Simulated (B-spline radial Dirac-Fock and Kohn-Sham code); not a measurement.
Rf: photoemission with 441 eV photons

System: atomic rutherfordium, configuration [Rn] 5f14 6d2 7s2 (predicted ground configuration).

Input file task.json (cfg lists n, l and occupation; rrms is the nuclear radius in fm):

```json
{"items": [{
  "Z": 104,
  "q": 0,
  "cfg": [[1, 0, 2], [2, 0, 2], [2, 1, 6], [3, 0, 2], [3, 1, 6], [3, 2, 10], [4, 0, 2], [4, 1, 6], [4, 2, 10], [4, 3, 14], [5, 0, 2], [5, 1, 6], [5, 2, 10], [5, 3, 14], [6, 0, 2], [6, 1, 6], [6, 2, 2], [7, 0, 2]],
  "A": 267,
  "rrms": 5.9532,
  "do": ["binding", "quiet", "photo"],
  "hv": [65.4, 72.0, 80.0, 118.0, 252.0, 258.0, 441.0, 444.0, 760.0, 4180.0, 7610.0, 8150.0, 8400.0, 10000.0, 13100.0, 14000.0, 22900.0, 27000.0, 28200.0, 30400.0, 41900.0, 50000.0, 56800.0, 86200.0]
}]}
```

Command: `python xray_run.py task.json out`

The computed values come from an atomic code on a B-spline grid: Dirac-Hartree-Slater photoionisation with all multipoles and Dirac-Fock thresholds. The asymmetry parameter β is from the dipole term alone. Kinetic energies are from the vacuum level. Open shells are spread statistically over j, without multiplet splitting.

The last column is dσ/dΩ = σ/(4π) · [1 + β P₂(cos θ)] at θ = 0° from the polarisation vector of linearly polarised light.

```
  subshell  electrons  binding (eV)  kinetic (eV)  σ (kb)      β  dσ/dΩ (kb/sr)
O3 (5p3/2)          4         333.8         107.2     199  -0.67           5.23
O4 (5d3/2)          4         197.0         244.0    88.7  -0.84           1.09
O5 (5d5/2)          6         178.5         262.5     165  -0.62           5.05
O6 (5f5/2)          6         22.98         418.0     192  -0.12           13.4
O7 (5f7/2)          8         20.08         420.9     272  -0.01           21.4
   P1 (6s)          2         86.34         354.7    15.1   0.16           1.39
P2 (6p1/2)          2         55.10         385.9    13.0   0.22           1.27
P3 (6p3/2)          4         33.79         407.2    36.5   0.04           3.01
P4 (6d3/2)        0.8          4.85         436.2    1.54  -0.64         0.0443
P5 (6d5/2)        1.2          4.33         436.7    2.35  -0.02          0.184
   Q1 (7s)          2          6.98         434.0    1.53   0.34          0.163
```

Branching ratios of the spin-orbit partners (statistical value in brackets): 5d 1.86 (1.50), 5f 1.41 (1.33), 6p 2.81 (2.00), 6d 1.53 (1.50).

Run: 16 s of CPU time on 1 thread of Intel(R) Xeon(R) Platinum 8259CL CPU @ 2.50GHz (shared host), peak memory 0.52 GiB.
